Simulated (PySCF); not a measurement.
Relativistic effects on the NMR shieldings of SMILES [PH3]->[Pt]1(<-[PH3])<-[CH]#[CH]->1, C₂H₈P₂Pt

Cartesian coordinates in Å; atom numbers follow the order of the lines, from 1:
```xyz
13

Pt   -0.222   -0.351   -0.124
P     2.040   -0.078    0.148
H     2.768   -0.964    0.991
H     2.599    1.127    0.668
H     2.902   -0.177   -0.979
P    -0.937    1.736    0.508
H    -1.507    2.603   -0.465
H    -0.054    2.699    1.079
H    -1.970    1.875    1.477
C    -1.786   -1.558   -0.660
C    -0.692   -2.226   -0.794
H    -2.869   -1.567   -0.748
H    -0.243   -3.173   -1.080
```

[PySCF integrals, density fitting: GIAO shieldings; PBE0/pcSseg-1 (x2c-TZVPall-2c with s functions decontracted on Pt, pcSseg-1 with s functions decontracted on P), gas phase, finite nuclei, PBE0-D3(BJ)/def2-SVP geometry]

Equivalent atoms are averaged.

Isotropic shieldings, spin-free X2C:
| atoms | σ (ppm) |
| --- | --- |
| Pt1 | 3636 |
| P2/P6 | 487.1 |
| C10/C11 | 61.8 |
| H3/H4/H5/H7/H8/H9 | 27.07 |
| H12/H13 | 23.87 |

(1) Give the shieldings of the two-component calculation and the changes.

(2) How much does spin–orbit coupling lower the total energy, and what happens to the HOMO–LUMO gap?

Answers

(1) 
| atoms | place against the nearest atom past Zn | spin change | σ, full (ppm) |
| --- | --- | --- | --- |
| Pt1 | itself | +4264 | 7900 |
| P2/P6 | bonded | +42.0 | 529.1 |
| C10/C11 | bonded | +8.5 | 70.2 |
| H3/H4/H5/H7/H8/H9 | 2 bonds away | +0.10 | 27.17 |
| H12/H13 | 2 bonds away | 0.00 | 23.87 |

Spin change: spin–orbit X2C less spin-free X2C; at a heavy nucleus it also holds the spin-dependent field terms, which shield all compounds of the element alike (a few ppm at F already). Among H and C the largest spin change is at C10/C11 (bonded): shielded by 8.5 ppm, so its chemical shift falls against a spin-free estimate.

(2) With screened-nuclear spin–orbit coupling the energy falls by 468.2 eV, nearly all of it in the cores of the heavy atoms; the gap goes from 5.89 to 5.69 eV.

Run times: of two timed runs behind this (inputs of 13 atoms), the shorter needed 2.2 min of wall time and the longer 8.5 min, on one thread of Arm Neoverse V2. The hosts were shared with other jobs, which can slow a run.
